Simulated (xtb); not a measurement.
C$_{3}$H$_{8}$N, charge -1, singlet, at a GFN2-xTB geometry (a state made from the parent by changing its charge); xtb with GFN2-xTB.

Here is a job for xtb.
```
$ xtb mol.xyz --gfn 2 --chrg -1 --hess --json

# file mol.xyz
12

C     -1.06514247     0.87482569     0.43475673
C     -0.05631395    -0.08634724    -0.35637564
C      1.36727898     0.35345142     0.03385904
N     -0.19281555    -1.43681428    -0.14850170
H     -0.87820380     1.93179625     0.21920061
H     -0.95925455     0.70554949     1.50642648
H     -2.09123350     0.63863292     0.15005314
H     -0.20006760     0.30094421    -1.46976841
H      1.52370475     1.42090237    -0.14504011
H      1.53379266     0.13923126     1.08826481
H      2.09321071    -0.21361486    -0.54565673
H     -1.14717516    -1.71732097    -0.43740874
```

It wrote (shortened):

```
   ID    Z sym.   atoms
    1    6 C      1-3
    2    7 N      4
    3    1 H      5-12

           -------------------------------------------------
          |                Calculation Setup                |
           -------------------------------------------------

           -------------------------------------------------
          |                 G F N 2 - x T B                 |
           -------------------------------------------------

          ...................................................
          :                      SETUP                      :
          :.................................................:
          :  # basis functions                  24          :
          :  # atomic orbitals                  24          :
          :  # shells                           16          :
          :  # electrons                        26          :
          :  max. iterations                   250          :
          :  Hamiltonian                  GFN2-xTB          :
          :  restarted?                      false          :
          :  GBSA solvation                  false          :
          :  PC potential                    false          :
          :  electronic temp.          300.0000000     K    :
          :  accuracy                    1.0000000          :
          :  -> integral cutoff          0.2500000E+02      :
          :  -> integral neglect         0.1000000E-07      :
          :  -> SCF convergence          0.1000000E-05 Eh   :
          :  -> wf. convergence          0.1000000E-03 e    :
          :  Broyden damping             0.4000000          :
          :  net charge                         -1          :
          :  unpaired electrons                  0          :
          ...................................................

 iter      E             dE          RMSdq      gap      omega  full diag
   1    -13.6125069 -0.136125E+02  0.338E+00    9.68       0.0  T
   2    -13.6861869 -0.736800E-01  0.158E+00    8.15       1.0  T
   3    -13.6866296 -0.442650E-03  0.894E-01    8.14       1.0  T
   4    -13.6867743 -0.144759E-03  0.973E-02    8.01       1.0  T
   5    -13.6867777 -0.338925E-05  0.445E-02    8.03       1.0  T
   6    -13.6867789 -0.112860E-05  0.762E-03    8.03       3.8  T
   7    -13.6867790 -0.975012E-07  0.292E-03    8.03       9.9  T
   8    -13.6867790 -0.120133E-07  0.912E-04    8.03      31.7  T
   9    -13.6867790 -0.196345E-08  0.183E-04    8.03     157.9  T

   *** convergence criteria satisfied after 9 iterations ***

         :::::::::::::::::::::::::::::::::::::::::::::::::::::
         ::                     SUMMARY                     ::
         :::::::::::::::::::::::::::::::::::::::::::::::::::::
         :: total energy             -13.522401354456 Eh    ::
         :: gradient norm              0.000084808698 Eh/a0 ::
         :: HOMO-LUMO gap              8.033431897915 eV    ::
         ::.................................................::
         :: SCC energy               -13.686774671675 Eh    ::
         :: -> isotropic ES            0.169783087075 Eh    ::
         :: -> anisotropic ES          0.013405332277 Eh    ::
         :: -> anisotropic XC          0.011932842991 Eh    ::
         :: -> dispersion             -0.006952743661 Eh    ::
         :: repulsion energy           0.164373317218 Eh    ::
         :: add. restraining           0.000000000000 Eh    ::
         :: total charge              -1.000000000000 e     ::
         :::::::::::::::::::::::::::::::::::::::::::::::::::::

           -------------------------------------------------
          |                Numerical Hessian                |
           -------------------------------------------------
step length          :   0.00500
SCC accuracy         :   0.30000
Hessian scale factor :   1.00000
frozen atoms in %    :   0.00000    0
RMS gradient         :   0.00009
estimated CPU  time      0.00 min

writing file <hessian>.

 projected vibrational frequencies (cm⁻¹)
eigval :       -0.00    -0.00    -0.00     0.00     0.00     0.00
eigval :      168.89   214.28   327.80   380.14   407.91   476.60
eigval :      700.54   861.12   903.10   940.24  1007.79  1079.00
eigval :     1161.23  1220.74  1311.36  1332.58  1368.15  1411.14
eigval :     1495.68  1510.82  1514.35  1524.09  1792.44  2896.27
eigval :     2930.82  2974.81  2985.44  3000.63  3012.70  3077.87
           -------------------------------------------------
          |                Property Printout                |
           -------------------------------------------------

    * Orbital Energies and Occupations

         #    Occupation            Energy/Eh            Energy/eV
      -------------------------------------------------------------
         1        2.0000           -0.4095829             -11.1453
         2        2.0000           -0.3963834             -10.7861
         3        2.0000           -0.3551370              -9.6638
         4        2.0000           -0.3153388              -8.5808
         5        2.0000           -0.3055330              -8.3140
         6        2.0000           -0.2906954              -7.9102
         7        2.0000           -0.2806569              -7.6371
         8        2.0000           -0.2757193              -7.5027
         9        2.0000           -0.2443270              -6.6485
        10        2.0000           -0.2297286              -6.2512
        11        2.0000           -0.1960538              -5.3349
        12        2.0000           -0.0828349              -2.2541
        13        2.0000           -0.0281565              -0.7662 (HOMO)
        14                          0.2670649               7.2672 (LUMO)
        15                          0.2703410               7.3564
        16                          0.3103502               8.4451
        17                          0.3306160               8.9965
        18                          0.3641673               9.9095
[...]

molecular dipole:
                 x           y           z       tot (Debye)
 q only:        0.439       1.318       0.406
   full:        0.141       1.840       0.294       4.750
molecular quadrupole (traceless):
                xx          xy          yy          xz          yz          zz
 q only:        2.073      -0.704      -4.799       0.056      -0.842       2.726
Molecule has no symmetry elements
It seems to be the C1 point group
  q+dip:        3.245       0.179      -6.735       0.328      -0.549       3.489
   full:        3.526       0.394      -6.640       0.412      -0.446       3.114

           -------------------------------------------------
          |               Frequency Printout                |
           -------------------------------------------------
 projected vibrational frequencies (cm⁻¹)
eigval :       -0.00    -0.00    -0.00     0.00     0.00     0.00
eigval :      168.89   214.28   327.80   380.14   407.91   476.60
eigval :      700.54   861.12   903.10   940.24  1007.79  1079.00
eigval :     1161.23  1220.74  1311.36  1332.58  1368.15  1411.14
eigval :     1495.68  1510.82  1514.35  1524.09  1792.44  2896.27
eigval :     2930.82  2974.81  2985.44  3000.63  3012.70  3077.87
 reduced masses (amu)
   1: 10.81   2: 10.62   3:  9.44   4:  9.95   5: 10.58   6:  9.08   7:  1.31   8:  1.85
   9:  5.44  10:  7.16  11:  7.21  12:  8.19  13:  8.72  14:  3.91  15:  4.90  16:  6.74
  17:  6.57  18:  5.86  19:  9.39  20:  2.35  21:  3.00  22:  2.77  23:  3.11  24:  4.78
  25:  1.65  26:  1.65  27:  1.67  28:  1.64  29:  1.93  30:  1.73  31:  1.73  32:  1.93
  33:  1.45  34:  1.87  35:  1.48  36:  1.84
 IR intensities (km·mol⁻¹)
   1: 24.32   2: 15.75   3:  4.38   4:  8.78   5: 17.44   6:  2.46   7:  2.89   8:  1.88
   9: 43.52  10: 35.63  11: 80.05  12:  5.87  13: 53.55  14:  4.73  15: 44.91  16:111.79
  17: 40.63  18: 60.82  19:426.16  20:100.24  21:117.38  22:  3.26  23: 12.36  24: 48.89
  25:  3.50  26:  6.21  27:  0.40  28:  8.24  29:775.53  30:121.31  31:239.99  32: 99.87
  33: 55.38  34:136.09  35: 60.52  36:401.56
 Raman intensities (Ä⁴*amu⁻¹)
   1:  0.00   2:  0.00   3:  0.00   4:  0.00   5:  0.00   6:  0.00   7:  0.00   8:  0.00
   9:  0.00  10:  0.00  11:  0.00  12:  0.00  13:  0.00  14:  0.00  15:  0.00  16:  0.00
  17:  0.00  18:  0.00  19:  0.00  20:  0.00  21:  0.00  22:  0.00  23:  0.00  24:  0.00
  25:  0.00  26:  0.00  27:  0.00  28:  0.00  29:  0.00  30:  0.00  31:  0.00  32:  0.00
  33:  0.00  34:  0.00  35:  0.00  36:  0.00
 output can be read by thermo (or use thermo option).
 writing <g98.out> molden fake output.
 recommended (thermochemical) frequency scaling factor: 1.0
           -------------------------------------------------
          |             Thermodynamic Functions             |
           -------------------------------------------------

c1  symmetry found (for desy threshold:  0.10E+00) used in thermo

          ...................................................
          :                      SETUP                      :
          :.................................................:
          :  # frequencies                          30      :
          :  # imaginary freq.                       0      :
          :  linear?                             false      :
          :  only rotor calc.                    false      :
          :  symmetry                               c1      :
          :  rotational number                       1      :
          :  scaling factor                  1.0000000      :
          :  rotor cutoff                   50.0000000 cm⁻¹ :
          :  imag. cutoff                  -20.0000000 cm⁻¹ :
          :.................................................:

    mode    ω/cm⁻¹     T·S(HO)/kcal·mol⁻¹    T·S(FR)/kcal·mol⁻¹   T·S(vib)
   ------------------------------------------------------------------------
       1    168.89    -0.72981 ( 99.24%)    -0.69556 (  0.76%)    -0.72955
       2    214.28    -0.59835 ( 99.70%)    -0.62513 (  0.30%)    -0.59843
   ------------------------------------------------------------------------

   temp. (K)  partition function   enthalpy   heat capacity  entropy
                                   cal/mol     cal/K/mol   cal/K/mol   J/K/mol
 298.15  VIB   5.97                 1780.947     13.806      9.524
         ROT  0.472E+05              888.752      2.981     24.368
         INT  0.282E+06             2669.699     16.787     33.892
         TR   0.428E+27             1481.254      4.968     38.082
         TOT                        4150.9532    21.7553    71.9742   301.1402

       T/K    H(0)-H(T)+PV         H(T)/Eh          T*S/Eh         G(T)/Eh
   ------------------------------------------------------------------------
    298.15    0.661496E-02    0.106828E+00    0.341973E-01    0.726310E-01
   ------------------------------------------------------------------------

         :::::::::::::::::::::::::::::::::::::::::::::::::::::
         ::                  THERMODYNAMIC                  ::
         :::::::::::::::::::::::::::::::::::::::::::::::::::::
         :: total free energy         -13.449770403451 Eh   ::
         ::.................................................::
         :: total energy              -13.522401354480 Eh   ::
         :: zero point energy           0.100213268829 Eh   ::
         :: G(RRHO) w/o ZPVE           -0.027582317799 Eh   ::
         :: G(RRHO) contrib.            0.072630951030 Eh   ::
         :::::::::::::::::::::::::::::::::::::::::::::::::::::

           -------------------------------------------------
          | TOTAL ENERGY              -13.522401354480 Eh   |
          | TOTAL ENTHALPY            -13.415573120681 Eh   |
          | TOTAL FREE ENERGY         -13.449770403451 Eh   |
          | GRADIENT NORM               0.000085082169 Eh/α |
          | HOMO-LUMO GAP               8.033383155768 eV   |
           -------------------------------------------------

normal termination of xtb
```
